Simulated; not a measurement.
Values are calculated unless marked as measured or tabulated.
Task: Ds I, 110 electrons, occupied as [Hg] 5f14 6p4 6d9 7s1 6f2 (a chosen configuration; the ground configuration is not known). Level of theory: Dirac Kohn-Sham, BLYP, spin-unpolarised, spherical densities, finite nucleus; open shells fill j = l - 1/2 first; Fermi nuclear charge, rms radius 6.05 fm (estimated from 0.836 A^(1/3) + 0.57 fm) (a radial shooting solver on a logarithmic mesh with Libxc functionals).

Spin-orbit splittings of the eigenvalues, e(l+1/2) - e(l-1/2), with zeta = 2 splitting/(2l+1) and mean radii in bohr:

| shell | occ. | splitting (eV) | zeta (eV) | <r> j=l-1/2 | <r> j=l+1/2 |
|---|---|---|---|---|---|
| 2p | 6 | 9787 | 6524 | 0.03252 | 0.04556 |
| 3p | 6 | 2355 | 1570 | 0.1021 | 0.1253 |
| 3d | 10 | 411.9 | 164.8 | 0.1069 | 0.1133 |
| 4p | 6 | 665.8 | 443.9 | 0.2324 | 0.2750 |
| 4d | 10 | 109.7 | 43.86 | 0.2666 | 0.2781 |
| 4f | 14 | ? | ? | 0.2577 | 0.2630 |
| 5p | 6 | 187.6 | 125.1 | 0.4789 | 0.5639 |
| 5d | 10 | 26.86 | 10.74 | 0.5993 | 0.6253 |
| 5f | 14 | 5.403 | 1.544 | 0.7410 | 0.7590 |
| 6p | 4 | 37.69 | 25.12 | 1.043 | 1.273 |
| 6d | 9 | 3.071 | 1.228 | 1.656 | 1.764 |
| 6f | 2 | 0.002698 | 0.0007709 | 10.40 | 10.44 |

Estimate the 4f splitting.

Result: 32.00 eV (zeta = 9.144 eV).

Time and hardware: the run behind this took 0.48 s of wall time on one thread (processor not recorded).
